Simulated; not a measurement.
IPb, doublet, at a GFN2-xTB geometry (such geometries of metal compounds can be far from the true shape) (the spin is typed, not shown lowest) (core potentials on I, Pb).

Input for the program:
Input:
```yaml
crystal:
  periodic: [false, false, false]
  atoms:
    - {symbol: Pb, position_ang: [-0.00000000, -0.00000000, -1.09402383]}
    - {symbol: I, position_ang: [0.00000000, 0.00000000, 1.69264065]}
basis:
  gaussian:
    orbitals: def2-QZVP.json
hamiltonian:
  xc: blyp
magnetization: {spin_polarized: true, initial_magnetization: 1}
```
The basis file holds def2-QZVP in the JSON format of the Basis Set Exchange.

What is the computed total energy (unnamed code with BLYP/def2-QZVP)?

-490.5540 Eh

What is the computed <S^2> (BLYP/def2-QZVP)?

0.751

Give the number of basis functions at the level BLYP/def2-QZVP.

164
